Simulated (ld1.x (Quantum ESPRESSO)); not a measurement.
## Pseudopotential generation for calcium (Ca): RRKJ, PBE, scalar-relativistic.

Ca (Z = 20), norm-conserving RRKJ (Kleinman–Bylander form), made with ld1.x (Quantum ESPRESSO) 7.5 (PBE, scalar-relativistic). Core [Ar], reference 3d0 4s2 4p0. Waves: 4s (bound): rc 3.30 bohr; 4p (bound, empty): rc 3.40 bohr; 3d (bound, empty): rc 3.25 bohr. Local part: all-electron potential smoothed inside 2.80 bohr (lloc = -1). Core correction: none.

All-electron outer shells of the reference configuration (PBE, scalar-relativistic, ld1.x):

| shell | level (eV) | outermost node (bohr) | outermost maximum (bohr) |
| --- | --- | --- | --- |
| 3s | -47.09 | 0.45 | 0.99 |
| 3p | -28.01 | 0.42 | 1.04 |
| 4s | -3.77 | 1.43 | 3.42 |
| 3d | -1.95 | – | 1.27 |
| 4p | -1.40 | 1.63 | 4.39 |

Does this generation succeed?

No. ld1.x (Quantum ESPRESSO) 7.5 stopped with "compute_chi: n is too large": the Bessel-function wave could not be built (negative determinant in compute_phi), and the routine for χ then failed on it.

Run time: the calculation behind this lasted 0.11 s of wall time on one thread (processor not recorded).
